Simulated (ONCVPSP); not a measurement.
# PBE ONCV dataset for neptunium, scalar-relativistic all-electron reference.

Np, optimised norm-conserving Vanderbilt (ONCV), made with ONCVPSP 4.0.1 (PBE, scalar-relativistic). Core [Rn], reference 5f4 6d1 7s2. Waves: 7s: rc 3.00 bohr, ncon 4, nbas 7, qcut 2.3 1/bohr, 2 projectors, debl 1.6 Ha; p scattering state at 0.44 Ha: rc 4.05 bohr, ncon 3, nbas 8, qcut 2 1/bohr, 2 projectors, debl 1 Ha; 6d: rc 3.95 bohr, ncon 3, nbas 8, qcut 3.7 1/bohr, 2 projectors, debl 2.2 Ha; 5f: rc 1.75 bohr, ncon 4, nbas 9, qcut 11.8 1/bohr, 2 projectors, debl 1.7 Ha. Local part: polynomial inside 1.35 bohr (lpopt 5, dvloc0 3 Ha). Core correction: polynomial model core, fcfact 0.35.

All-electron outer shells of the reference configuration (PBE, scalar-relativistic, ld1.x):

```csv
shell,level (eV),outermost node (bohr),outermost maximum (bohr)
6p,-23.99,0.87,1.58
7s,-4.30,1.71,3.42
5f,-4.27,0.43,1.02
6d,-2.26,1.05,2.35
```

Q: Does the generator finish with these settings?

A: No. ONCVPSP 4.0.1 stopped with "ERROR pspot: first pseudo wave function has node, program will stop": the optimised pseudo-wave of the first projector has a node, so the radial equation cannot be inverted for a potential. It happened in the s channel.

Time and hardware: the ONCVPSP run behind this lasted 0.51 s of wall time on one thread (processor not recorded).
